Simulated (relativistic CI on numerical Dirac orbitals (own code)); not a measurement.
# What each ingredient does to the levels of Am³⁸⁺

Base calculation: Dirac-Coulomb-Breit CI, separate exchange-only KLI orbitals for each configuration, QED by a radiative potential, unscaled Slater integrals.

CI space (outside the closed core [Ar] 3d10): 4s2 4p6 4d10 4f11, 4s2 4p6 4d9 4f12, 4s2 4p6 4d10 4f10 5s, 4s2 4p6 4d8 4f13, 4s2 4p6 4d10 4f9 5s2, 4s2 4p6 4d10 4f10 5p, 4s2 4p5 4d10 4f12, 4s2 4p6 4d10 4f9 5s 5p, 4s2 4p6 4d10 4f10 5d, 4s2 4p6 4d10 4f9 5p2, 4s2 4p6 4d9 4f11 5s, 4s2 4p6 4d9 4f10 5s2, 4s 4p6 4d10 4f12, 4s2 4p4 4d10 4f13, 4s2 4p6 4d10 4f10 6s, 4s2 4p5 4d9 4f13, 4p6 4d10 4f13, 4s 4p6 4d9 4f13, 4s 4p6 4d10 4f11 5s, 4s 4p5 4d10 4f13, 4p6 4d10 4f12 5s. Levels of other configurations are missing.

Variants: (1) QED terms removed. Shifts of the energy above 4s2 4p6 4d10 4f11 4I°_15/2, in cm⁻¹, for the lowest level and the first level of each name with at least 55 % of one term (blank where a level changes its place among those of its configuration and J or its character, or is not in the variant):

```csv
Level,Base,Δ(1)
4s2 4p6 4d10 4f11 4I°_15/2,0,0
4s2 4p6 4d10 4f11 2D°_5/2,101868,-18
4s2 4p6 4d10 4f11 4I°_13/2,106827,-403
4s2 4p6 4d10 4f11 4F°_7/2,154070,-389
4s2 4p6 4d10 4f11 2K°_15/2,163522,-382
4s2 4p6 4d10 4f11 4G°_9/2,175579,-406
4s2 4p6 4d10 4f11 2P°_1/2,191880,-397
4s2 4p6 4d10 4f11 2I°_13/2,199293,-407
4s2 4p6 4d10 4f11 4D°_7/2,214135,-415
4s2 4p6 4d10 4f11 2L°_17/2,215387,-394
4s2 4p6 4d10 4f11 4I°_11/2,235350,-779
4s2 4p6 4d10 4f11 2G°_7/2,275024,-663
4s2 4p6 4d10 4f11 2K°_13/2,295141,-788
4s2 4p6 4d10 4f11 2L°_15/2,321279,-798
```

At this charge energies of transitions that change n are usually good to better than 1 %, and those within a shell (Δn = 0) to a few per cent. Terms inside the open d or f shell come out too wide with unscaled integrals, by 10 to 20 % near the neutral atom and by less at high charge.

Ionisation energy from one configuration of each of the two ions, the ground ones as tabulated or assumed: base 1711.83 eV. The NIST ASD value (theoretical) is 1650 ± 90 eV.

LS names give the leading component of a level, which can be under half, so a name can repeat, a term be missing and a line seem to break the LS rules.

Timing: of two timed runs behind this, the shorter needed 15 s of wall time and the longer 16 s, on one thread (processor not recorded).
